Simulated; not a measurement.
Results of a calculation; reference values are marked as such.
Correlation energies from several functionals, in hartree. Species: Ga2+ [Ar] 3d10 4s1; Si3+ [Ne] 3s1; Cf69+ [Ar] 3d10 4s1; Cm+ [Rn] 5f7 7s2; Rf4+ [Rn] 5f14. Code: a radial shooting solver on a logarithmic mesh with Libxc functionals. Model: non-relativistic Kohn-Sham, PBE, spin-polarised, spherical densities, point nucleus. Every spin shell is full or empty, so the densities are truly spherical. Functionals are evaluated on that one density, not self-consistently.

| functional | Ga2+ | Si3+ | Cf69+ | Cm+ | Rf4+ |
|---|---|---|---|---|---|
| PW92 | -2.6621 | -0.90830 | -3.9580 | -10.091 | -11.044 |
| VWN5 | -2.6750 | -0.91298 | -3.9689 | -10.130 | -11.087 |
| Wigner | -1.5311 | -0.54706 | -1.5916 | -5.0573 | -5.4703 |
| PW91 | -1.5256 | -0.44551 | -1.9926 | -6.4404 | -7.1181 |
| AM05 | -2.4555 | -0.81969 | -3.6838 | -9.5430 | -10.471 |
| revTPSS | -1.4253 | -0.41136 | -1.7270 | -6.0572 | -6.6931 |
| SCAN | -1.4127 | -0.39844 | -1.7281 | -6.0830 | -6.7086 |
| r2SCAN | -1.4211 | -0.40206 | -1.7318 | -6.0941 | -6.7079 |
| B95 | -1.6882 | -0.48054 | -2.6074 | -7.5208 | -8.3555 |

Time and hardware: 5 timed runs behind this took 0.18 to 0.48 s of wall time each (median 0.25 s), on one thread (processor not recorded).
